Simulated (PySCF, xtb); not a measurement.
Ligand exchange on a metal centre used in film growth or etching (Mo NH2-CH3). Gas-phase values, no solvent. One relaxed conformer stands for each flexible species; it need not be the lowest.

Quantity: redistribution energy (mixed species minus the weighted end members), in eV.

Level 1: B3LYP/6-311+G** (LANL2DZ on Mo) // BP86-D3(BJ)/def2-SVP (PySCF)
Level 2: BP86/6-31G* (LANL2DZ on Mo) // BP86-D3(BJ)/def2-SVP (PySCF)
Level 3: PBE/6-31G* (LANL2DZ on Mo) // BP86-D3(BJ)/def2-SVP (PySCF)
Level 4: GFN2-xTB (xtb)

| species | level 1 | level 2 | level 3 | level 4 |
|---|---|---|---|---|
| 1 of 6 NH2 replaced by CH3: [Mo(NH2)5(CH3)] | -0.015 | [?] | -0.017 | -0.041 |
| 2 of 6 NH2 replaced by CH3: [Mo(NH2)4(CH3)2] | -0.151 | -0.157 | [?] | -0.068 |
| 3 of 6 NH2 replaced by CH3: [Mo(NH2)3(CH3)3] | [?] | -0.126 | [?] | -0.067 |
| 4 of 6 NH2 replaced by CH3: [Mo(NH2)2(CH3)4] | 0.081 | 0.074 | 0.078 | 0.096 |

Task: What belongs in the gaps?

Result: 
- 1 of 6 NH2 replaced by CH3: [Mo(NH2)5(CH3)], level 2: -0.024
- 2 of 6 NH2 replaced by CH3: [Mo(NH2)4(CH3)2], level 3: -0.148
- 3 of 6 NH2 replaced by CH3: [Mo(NH2)3(CH3)3], level 1: -0.127
- 3 of 6 NH2 replaced by CH3: [Mo(NH2)3(CH3)3], level 3: -0.114
